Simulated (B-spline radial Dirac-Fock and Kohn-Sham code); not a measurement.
**Rn³⁺: non-radiative channels of the 4d5/2 vacancy**

System: Rn³⁺ in the configuration [Xe] 4f14 5d10 6s2 6p3.

Model: independent-particle radiative and Coulomb Auger rates from relativistic LDA hole-state orbitals, with Dirac-Fock energies. Program: an atomic code on a B-spline grid. Kinetic energies are configuration averages from the vacuum level; the two-hole energies are estimated from single-hole states.

```tsv
transition	kinetic energy (eV)	width (meV)	share (%)
N5-N6N7	6.07	178	2.9
N5-N7N7	13.80	299	4.9
N5-N6O1	25.13	78.2	1.3
N5-N7O1	31.95	700	11.4
N5-N6O2	–	50.8	0.8
N5-N7O2	–	733	11.9
N5-N6O3	114.2	101	1.6
N5-N7O3	121.1	722	11.7
N5-O1O3	132.7	24.0	0.4
N5-O2O3	–	23.6	0.4
N5-N6O4	197.2	42.0	0.7
N5-N6O5	201.9	636	10.3
N5-N7O4	203.8	636	10.3
N5-N7O5	208.8	1180	19.1
N5-O1O4	213.0	20.4	0.3
N5-O1O5	217.7	87.1	1.4
N5-N7P1	242.3	124	2.0
N5-N7P2	257.3	54.0	0.9
N5-N7P3	262.7	53.8	0.9
N5-O2O5	–	64.2	1.0
N5-O3O5	305.9	87.0	1.4
N5-O4O5	386.0	78.9	1.3
N5-O5O5	390.8	88.1	1.4
```

A dash stands for an energy that rests on an unreliable hole state.

Coster-Kronig rates are the weakest part of this model and often come out 1.5 to 2.5 times too large. The listed channels hold 98 % of the non-radiative rate. Summed by principal shells, of 6.16 eV in all: NNO 79.2 %, NOO 8.5 %, NNN 7.7 %, NNP 4.1 %, NOP 0.5 %.

Values without a named source are computed, but for edge energies of neutral atoms, which are taken from tables.
